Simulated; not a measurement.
The numbers below are computed, except where a source is named.
K+, configuration [Ar]. Level of theory: scalar-relativistic Kohn-Sham, SCAN, spin-polarised, spherical densities, finite nucleus; meta-GGA in the generalised Kohn-Sham scheme; Fermi nuclear charge, rms radius 3.4349 fm (a radial shooting solver on a logarithmic mesh with Libxc functionals).

Radial electron density D(r) = 4 pi r^2 rho(r):

```
   r/bohr * D(r) (the largest magnitude, 22.9, reaches the edge; | marks zero)
 0.003791 | *
 0.004819 |  *
 0.006078 |   *
 0.007726 |     *
 0.009822 |        *
  0.01249 |             *
  0.01587 |                  *
  0.02018 |                          *
  0.02545 |                                  *
  0.03235 |                                          *
  0.04113 |                                                 *
  0.05228 |                                                    *
  0.06646 |                                                   *
  0.08449 |                                              *
   0.1074 |                                       *
   0.1355 |                                     *
   0.1722 |                                          *
   0.2189 |                                                  *
   0.2783 |                                                      *
   0.3538 |                                               *
   0.4497 |                              *
   0.5672 |                *
    0.721 |           *
   0.9166 |              *
    1.165 |               *
    1.481 |            *
    1.883 |      *
    2.375 |  *
    3.019 |*
    3.838 *
    4.879 *
```

D(r) has 3 maxima, at r = 0.0553, 0.272, 1.11 bohr, and minima at 0.131, 0.721 bohr, inside which lie 2.16, 10.34 electrons.

Timing: the run behind this needed 0.13 s of wall time on one thread (processor not recorded).
